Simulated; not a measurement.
Results of a calculation; reference values are marked as such.
Valence configurations of Rn+. Code: a radial shooting solver on a logarithmic mesh with Libxc functionals. Model: scalar-relativistic Kohn-Sham, BLYP, spin-unpolarised, spherical densities, point nucleus. Energies are relative to [Hg] 6p5; eigenvalues in eV.

valence                     E (eV)    e(4f)    e(5d)    e(6p)    e(6s)
[Hg] 6p5                     0.000  -225.84  -55.384  -15.771  -30.636
[Xe] 4f13 5d10 6s2 6p6      220.59  -248.44  -62.626  -17.140  -33.089
[Xe] 4f13.5 5d10 6s2 6p5.5  107.65  -237.07  -58.985  -16.458  -31.867
[Xe] 4f14 5d10 6s1 6p6      15.016  -227.60  -56.960  -16.450  -31.618
[Xe] 4f14 5d9.5 6s2 6p5.5   20.262  -229.36  -57.872  -16.395  -31.709
[Xe] 4f14 5d9 6s2 6p6       41.454  -232.90  -60.344  -17.009  -32.765

NIST lists [Hg] 6p5 as the ground configuration; this level of theory agrees among the configurations tried. The energies are those of spherical spin-averaged densities, not of single terms.

Cost: 6 timed runs behind this needed 0.15 to 0.17 s of wall time each (median 0.16 s), on one thread (processor not recorded).
